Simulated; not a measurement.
A run on CH₃FGeO₂, SMILES `[OH][Ge]1([F])[CH2][O]1` with other settings.

```yaml
crystal:
  periodic: [false, false, false]
  atoms:
    - {symbol: O, position_ang: [-0.662955, 1.422680, 1.251176]}
    - {symbol: Ge, position_ang: [0.306736, 0.334955, 0.592051]}
    - {symbol: F, position_ang: [1.513606, 0.132001, 1.674530]}
    - {symbol: C, position_ang: [-0.064247, -1.025319, -0.633043]}
    - {symbol: O, position_ang: [0.695114, 0.257266, -1.100366]}
    - {symbol: H, position_ang: [-1.379119, 1.855265, 0.508369]}
    - {symbol: H, position_ang: [0.611390, -1.951733, -0.816028]}
    - {symbol: H, position_ang: [-1.170286, -1.056036, -1.213758]}
basis:
  gaussian: {orbitals: aug-cc-pVDZ}
magnetization: {spin_polarized: true, initial_magnetization: 0}
hamiltonian: {xc: {name: PBE0-DH}, pseudopotentials: {relativity: none}}
accuracy: high
```

```sh
$ dft run in.yaml --threads 4 --pin off --events-out ev --progress --plain --max-ram 10444MiB
```

Output, abridged:

```
Functional definition: PBE0-DH
3125 factors; integrals over basis functions are off by at most 4.4e-9 eV
mean field evaluation 1: about -64383.6594 eV, gradient 4.5e1 eV
mean field evaluation 2: about -64383.6807 eV, gradient 4.5e1 eV
mean field evaluation 4: about -64390.8260 eV, gradient 6.9e0 eV
mean field evaluation 8: about -64391.0078 eV, gradient 5.4e-1 eV
mean field evaluation 16: about -64391.0091 eV, gradient 1.9e-4 eV
mean field -64391.00911424 eV, -2366.3259391549 hartree, gradient 4.6e-8 eV, S^2 0.000000; 0 other end points of the search recorded, 0 dependent functions left out
13 core orbitals not correlated: weight in the atoms' cores, before any rotation towards them, 1.000 or more for the frozen orbitals, at most 0.000 for the correlated occupied ones
reference -64391.00911906 eV, -2366.3259393319 hartree; 20, 20 occupied and 122, 122 virtual orbitals, 3125 factors
second order -29.82627093 eV of doubles, -0.00000000 eV of singles
Total energy: -64394.73740293 eV, -2366.4629512369 hartree
```

Run time 23 s (4 threads of a server CPU on a shared host); peak host memory 1.1 GiB.
